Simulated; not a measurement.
Results of a calculation; reference values are marked as such.
Question: The mean radii <r> (bohr) of the occupied orbitals of an atom or ion are listed with their occupations. Level of theory: scalar-relativistic Kohn-Sham, SCAN, spin-polarised, spherical densities, finite nucleus; meta-GGA in the generalised Kohn-Sham scheme; Fermi nuclear charge, rms radius of each element as measured or else 0.836 A^(1/3) + 0.57 fm (a radial shooting solver on a logarithmic mesh with Libxc functionals).

orbital  occ.      <r>
1s up       1  0.01200
1s down     1  0.01200
2s up       1  0.05021
2s down     1  0.05021
2p up       3  0.04798
2p down     3  0.04798
3s up       1   0.1280
3s down     1   0.1280
3p up       3   0.1332
3p down     3   0.1332
3d up       5   0.1211
3d down     5   0.1211
4s up       1   0.2533
4s down     1   0.2531
4p up       2   0.2670

Name the element and its charge. Open shells, if any, are filled with parallel spins first.

Answer: Z = 100, fermium, charge +68: Fm68+ in [Ar] 3d10 4s2 4p2. The 1s radius gives Z: for a bare nucleus <r> = (2 gamma + 1)/(2Z) with gamma = sqrt(1 - (Z/c)^2), 0.01184 bohr for Z = 100, and screening makes it slightly larger (0.01200 here). The occupations add up to 32, and the charge is Z minus that.

Timing: the calculation behind this took 0.26 s of wall time on one thread (processor not recorded).
